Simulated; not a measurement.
Values are calculated unless marked as measured or tabulated.
Polarisability of the astatine ion At+, [Hg] 6p4, at imaginary frequency. Level of theory: scalar-relativistic Kohn-Sham, exchange-only LDA, spin-unpolarised, spherical densities, finite nucleus; Fermi nuclear charge, rms radius 5.5391 fm (a radial shooting solver on a logarithmic mesh with Libxc functionals). Response by self-consistent Sternheimer equations with the Hartree and adiabatic exchange-only LDA kernel, the relativistic mass of each level held fixed and spin-orbit coupling left out.

w (hartree),alpha1(iw) (bohr^3)
0.00266,25.78
0.0143,25.75
0.0360,25.62
0.0697,25.18
0.118,24.15
0.186,22.16
0.280,19.03
0.413,15.01
0.605,10.79
0.892,7.116
1.35,4.366
2.12,2.476
3.59,1.218
6.94,0.4536
17.5,0.1062

Static values: alpha1 = 25.78 bohr^3 (3.820 angstrom^3; uncoupled 42.37). C6 = 261.5, triple-dipole C9 = 4736 atomic units. One-pole (London) frequency 4 C6 / (3 alpha1^2) = 0.525 hartree, against 0.495 for minus the highest occupied eigenvalue.

Cost: the calculation behind this needed 0.79 s (wall time) on one thread (processor not recorded).
